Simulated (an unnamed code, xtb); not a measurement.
## Relative energy of two isomers of C5H9FOS

We compare X, `CS[C@@H]1CC[C@@H](F)O1`, a singlet, with Y, `FCS[C@@H]1CCCO1`, a singlet. Both are isolated molecules in the gas phase, relaxed with r2SCAN-D4/def2-SVP, each in the lowest conformer that the search found.

X (Å):

```xyz
17

C     1.1241   -1.0898   -1.0781
C    -0.6743    0.9964   -1.2417
C    -1.5682    1.8988   -2.0920
C    -0.5432    2.8904   -2.6461
C     0.3578    3.0648   -1.4382
F    -0.2108    4.0023   -0.5853
O     0.3935    1.8333   -0.7919
S    -0.0440   -0.3858   -2.2708
H     1.6723   -1.8903   -1.5940
H     0.6014   -1.5175   -0.2081
H     1.8324   -0.3170   -0.7470
H    -1.1652    0.5737   -0.3502
H    -2.1261    1.3473   -2.8623
H    -2.2863    2.4213   -1.4403
H    -0.9667    3.8484   -2.9781
H     0.0284    2.4367   -3.4711
H     1.3889    3.3993   -1.6369
```

Y (Å):

```
atom    x (Å)    y (Å)    z (Å)
   C   1.0093  -2.0729   2.6650
   C  -0.0358  -0.2601   0.9029
   C  -0.2056   0.2330  -0.5289
   C   1.1689   0.8623  -0.8024
   C   1.6642   1.2583   0.6043
   F  -0.1834  -2.3840   3.2818
   O   0.7131   0.7294   1.5400
   S   0.8417  -1.9111   0.8811
   H   1.3716  -1.1131   3.0699
   H   1.7395  -2.8769   2.8531
   H  -0.9653  -0.4032   1.4735
   H  -0.4797  -0.5608  -1.2394
   H  -1.0016   0.9958  -0.5390
   H   1.1062   1.7237  -1.4838
   H   1.8457   0.1233  -1.2571
   H   2.6646   0.8417   0.8154
   H   1.7007   2.3472   0.7656
```

Runs give these differences E(Y) − E(X): GFN2-xTB +7.6 kcal/mol; HF/STO-3G +7.5 kcal/mol (at GFN2-xTB geometries); r2SCAN-D4/def2-SVP//GFN2-xTB +12.4 kcal/mol.

Question: Estimate E(Y) − E(X) at the level CCSD(T)/def2-SVP + ΔMP2/def2-TZVPP.

Answer: Calculated at CCSD(T)/def2-SVP + ΔMP2/def2-TZVPP: E(Y) − E(X) = +11.4 kcal/mol, so structure X lies lower.

The same difference at several levels:

| level | geometry | E(Y) − E(X) (kcal/mol) | departure from the last row (kcal/mol) | job, with rough time for the two |
| --- | --- | --- | --- | --- |
| GFN2-xTB | GFN2-xTB | +7.6 | −3.8 | optimisation |
| HF/STO-3G | GFN2-xTB | +7.5 | −3.9 | single point, 0.46 s |
| r2SCAN-D4/def2-SVP//GFN2-xTB | GFN2-xTB | +12.4 | +1.0 | single point, 4 s |
| r2SCAN-D4/def2-SVP | r2SCAN-D4/def2-SVP | +12.4 | +1.0 | optimisation, 55 s |
| HF/def2-SVP | r2SCAN-D4/def2-SVP | +13.4 | +2.0 | part of the CCSD(T) run |
| MP2/def2-SVP | r2SCAN-D4/def2-SVP | +12.8 | +1.4 | part of the CCSD(T) run |
| CCSD(T)/def2-SVP | r2SCAN-D4/def2-SVP | +12.4 | +1.0 | single point |
| CCSD(T)/def2-SVP + ΔMP2/def2-TZVPP | r2SCAN-D4/def2-SVP | +11.4 |  | single point, 2.1 min |

As drawn, both hold the same kinds of bond in the same numbers. Structure X has 1 methyl group, Y 0.

The levels shown agree on the order. The largest departure from CCSD(T)/def2-SVP + ΔMP2/def2-TZVPP is that of HF/STO-3G, 3.9 kcal/mol. The last row adds to CCSD(T) the change of the MP2 difference between the two basis sets, here −1.0 kcal/mol.

With thermal terms from frequencies at re-optimised GFN2-xTB minima (ideal gas, soft modes damped towards free rotors, one conformer each, 298.15 K, 1 atm): on the last row, ΔE + ΔZPE = +11.8, ΔH = +11.8, ΔG = +11.7 kcal/mol.

The correlated steps freeze 12 core orbitals. Codes used: unnamed code, xtb 6.7.1; the last row on 4 threads of Arm Neoverse V2 on a shared host.
